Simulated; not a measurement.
Candidate structures and what became of them. HfH2Cl2. Multiplicity 1 throughout.

Calculation: B3LYP (VWN5)/def2-TZVP with def2 ECPs, restricted.

```tsv
	start	first stationary point	final structure	point group	ΔE (kcal/mol)
A	seesaw, trans H/H	minimum	same bonds, tetrahedral	C2v	0.0
B	square pyramidal with the centre at the apex	first-order saddle (Cs; four-coordinate with largest angles of 141° and 141°; against the end: sorted bond angles differing by up to 35°)	same bonds, tetrahedral	C2v	0.0
C	square planar, trans Cl/H, Cl/H	saddle of order 2 (C2v; four-coordinate with largest angles of 159° and 159°, trans Cl/H, Cl/H; against the end: Cl–Hf 2.39 against 2.34 Å; sorted bond angles differing by up to 51°)	same bonds, tetrahedral	C2v	0.0
D	square planar, trans Cl/H, Cl/H	saddle of order 2 (C2v; four-coordinate with largest angles of 159° and 159°, trans Cl/H, Cl/H; against the end: Cl–Hf 2.39 against 2.34 Å; sorted bond angles differing by up to 51°)	same bonds, tetrahedral	C2v	0.0
E	square pyramidal with the centre at the apex	first-order saddle (Cs; four-coordinate with largest angles of 141° and 141°; against the end: sorted bond angles differing by up to 35°)	same bonds, tetrahedral	C2v	0.0
F	tetrahedral	minimum	same bonds, tetrahedral	C2v	0.0
G	trigonal monopyramidal, Cl at the apex	minimum	same bonds, tetrahedral	C2v	0.0
```

A symmetric start tends to keep its symmetry and may stop on a saddle point; such points were followed down their imaginary modes. ΔE is the electronic energy of the final structure above the lowest one found. Bonds are judged by distance (1.2 times the sum of covalent radii, 1.32 for bridging hydrogen, 1.5 where pieces are held stiffly; atoms across a flat four-ring of two O, N, S or halogen bridges, and doubly bridged s-block atoms, are not joined). These are local relaxations, not a global search.
Spin–orbit coupling is left out, which matters for heavy atoms.
